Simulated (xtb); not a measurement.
xtb input:

```bash
xtb mol.xyz --gfn 2 --sp --chrg 0 --uhf 2
```
mol.xyz:
```
8

B     -0.92049891     0.12882452    -0.02652251
N      0.72102801    -0.10090842     0.02077512
H     -1.31712121    -0.63207209    -0.87706333
H     -1.06386077     1.29338918    -0.31449670
H     -1.30555189    -0.14538387     1.08533924
H      0.94651716    -1.06267980     0.25797112
H      1.15235918     0.50227379     0.71520736
H      1.14295601     0.10670910    -0.87977095
```

Question: What final total energy does it print?

Answer: -6.84336 Eh (GFN2-xTB). This is ammonia borane with two unpaired electrons (the triplet), not relaxed in that state; its ground state is a closed-shell singlet.
